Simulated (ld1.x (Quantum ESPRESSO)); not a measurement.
## silver PAW: all-electron and pseudo phase curves

| Property | Result |
| --- | --- |
| Element | silver |
| Generator | ld1.x (Quantum ESPRESSO) 7.5 |
| Type | PAW |
| Functional | LDA (PZ) |
| Relativity | scalar-relativistic |
| Frozen core | [Kr] |
| Valence charge | 11 |
| Reference configuration | 4d10 5s0.75 5p0 (charge +0.25) |
| Partial waves | 5s (bound): rcut 2.10, rcutus 2.50 bohr; 5s channel at 4.5 Ry: rcut 2.10, rcutus 2.50 bohr; 5p (bound, empty): rcut 3.85, rcutus 4.10 bohr; 5p channel at 0.95 Ry: rcut 3.85, rcutus 4.10 bohr; 4d (bound): rcut 1.65, rcutus 2.15 bohr; 4d channel at 1 Ry: rcut 1.65, rcutus 2.15 bohr |
| Local potential | all-electron potential smoothed inside 4.00 bohr (lloc = -1) |
| Core correction | Bessel-smoothed model core inside 1.25 bohr |
| Augmentation charge | PSQ, inside the norm-conserving radii |

The phase is arctan(r·u′/u) with u = r·R(r), unwrapped; energies in Ry, scanned from -3 to 5 Ry. A pole is an energy at which the radial function vanishes at the test radius. The pseudo phase is shifted by a multiple of π to meet the all-electron one at the reference energy, and phase errors are pseudo minus all-electron; the curves can meet again beyond the range given. Levels narrower than the energy grid can be missing from the lists of poles.

```csv
channel,radius (bohr),reference energy (Ry),"poles, all-electron","poles, pseudo",unbroken range about the reference energy with phases within 0.05 rad,phase error 1 Ry above the reference energy (rad)
s,4.45,-0.47,"-0.29, 2.06","-0.29, 2.09",below 0.6,+0.028
p,4.45,-0.16,"0.25, 2.72","-1.28, 0.21, 1.94",-0.3 to 1.1,-0.004
d,4.45,-0.71,"-0.69, 1.22, 3.99","-0.69, 1.22, 4.16",below 2.3,+0.004
```

The ghost test of this file was not conclusive. Its overlap operator is not positive definite in a basis up to 400 Ry (lowest eigenvalue s -1.13, p -0.66), so the file is unfit for use: the generalised eigenproblem breaks down once the basis is large enough, and its test numbers describe a broken file.

Phases in the s channel:

```csv
E (Ry),all-electron,pseudo
-3.00,1.433,1.433
-2.76,1.426,1.426
-2.52,1.417,1.418
-2.28,1.408,1.408
-2.04,1.396,1.396
-1.80,1.381,1.381
-1.56,1.361,1.361
-1.32,1.332,1.332
-1.08,1.283,1.283
-0.84,1.172,1.172
-0.60,0.471,0.472
-0.36,-1.477,-1.477
-0.12,-1.696,-1.694
0.12,-1.818,-1.815
0.36,-1.989,-1.979
0.60,-2.450,-2.406
0.84,-3.754,-3.676
1.08,-4.347,-4.324
1.32,-4.529,-4.518
1.56,-4.616,-4.609
1.80,-4.670,-4.664
2.04,-4.709,-4.705
2.28,-4.744,-4.740
2.52,-4.777,-4.773
2.76,-4.815,-4.811
3.00,-4.865,-4.860
3.24,-4.947,-4.940
3.48,-5.130,-5.117
3.72,-5.859,-5.818
3.96,-7.226,-7.217
4.20,-7.567,-7.566
4.44,-7.682,-7.682
4.68,-7.740,-7.740
4.92,-7.777,-7.777
```

The run behind this took 3.4 s of wall time on one thread (processor not recorded).
